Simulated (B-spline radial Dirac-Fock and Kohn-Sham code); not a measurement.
Ionisation of each subshell: Db¹⁰¹⁺

System: Db¹⁰¹⁺, [He] 2s2 (predicted ground configuration); nuclear rms radius 5.9599 fm (A = 268).

Input of the calculation (task.json; shells as n, l, electrons):

```json
{"items": [{
  "Z": 105,
  "q": 101,
  "cfg": [[1, 0, 2], [2, 0, 2]],
  "A": 268,
  "rrms": 5.9599,
  "do": ["binding"]
}]}
```

Command: `python xray_run.py task.json out`

Model: ΔSCF Dirac-Fock with Breit, self-energy and vacuum polarisation, finite nucleus, configuration average. Program: a radial B-spline solver. Correlation energy is missing from these numbers. Energies are counted from the vacuum level.

All terms are in eV, carry their sign (relaxation lowers the binding energy) and add up to the binding energy; ⟨r⟩ is the mean radius of the orbital in the initial state.

```tsv
subshell	−ε (Koopmans)	relaxation	Gaunt	retardation	QED	binding energy	⟨r⟩ (bohr)
1s	177886.7	-8.81	-587.40	7.05	-420.84	176876.7	0.011
2s	45580.7	-0.54	-79.11	7.09	-82.37	45425.8	0.044
```

For the deepest level, K (1s), the Breit terms make up -0.328 % of the binding energy, QED -0.238 % and orbital relaxation -0.005 %.
